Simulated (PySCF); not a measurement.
C4H9Ga.
Geometry (GFN2-xTB, Å), atoms numbered from 1 in this order:
```
atom  x, y, z in Å
C1    -1.425    0.860   -0.036
C2    -1.240   -0.237    0.957
C3    -0.235   -1.110    0.884
C4     0.820   -1.054   -0.158
Ga5    1.920    0.619    0.313
H6    -2.211    1.544    0.270
H7    -1.673    0.464   -1.023
H8    -0.483    1.433   -0.146
H9    -1.976   -0.322    1.744
H10   -0.147   -1.886    1.635
H11    1.428   -1.963   -0.166
H12    0.399   -0.916   -1.160
H13    1.647    1.408    1.656
H14    3.175    1.159   -0.512
```

The closed-shell ground state was solved at several levels (PySCF, density fitting, gas phase). The calculation is non-relativistic and has no spin–orbit coupling, an omission that weighs most on gallium.

```
         level  basis functions  total energy (Eh)  HOMO (eV)  LUMO (eV)  gap (eV)  dipole (D)
 PBE0/pcSseg-1              154         -2081.9719      -6.45      -1.53      4.92        0.80
PBE0/def2-SVPD              190         -2081.8450      -6.43      -1.49      4.94        0.83
```

Task: Estimate the row for B3LYP/pcJ-1 (pcSseg-1 on Ga), a basis of 239 functions; the other rows only guide the guess.

Result: Total energy -2082.5212 Eh, HOMO -6.24 eV, LUMO -1.77 eV, gap 4.47 eV, dipole 0.87 D.

Task: Over all these levels, which gives the widest orbital gap and which the narrowest?

Result: PBE0/def2-SVPD (global hybrid, 25 % exact exchange) has the widest, 4.94 eV, and B3LYP/pcJ-1 (pcSseg-1 on Ga) (global hybrid, 20 % exact exchange) the narrowest, 4.47 eV. Functional and basis both differ between the two, so the spread mixes both effects.

Task: How far do the dipole and the HOMO energy spread over the levels?

Result: The dipole runs from 0.80 to 0.87 D (mean 0.83 D) and the HOMO from -6.45 to -6.24 eV.

One conformer stands for the species.

Cost: 3 timed runs behind this (inputs of 14 atoms) took 37 to 81 s of wall time each, on one thread of Arm Neoverse N1. Of these: PBE0/pcSseg-1 NMR shielding, 37 s; TDDFT PBE0/def2-SVPD, 47 s. The times give a sense of scale, and aren't a controlled comparison. The hosts were shared with other jobs.
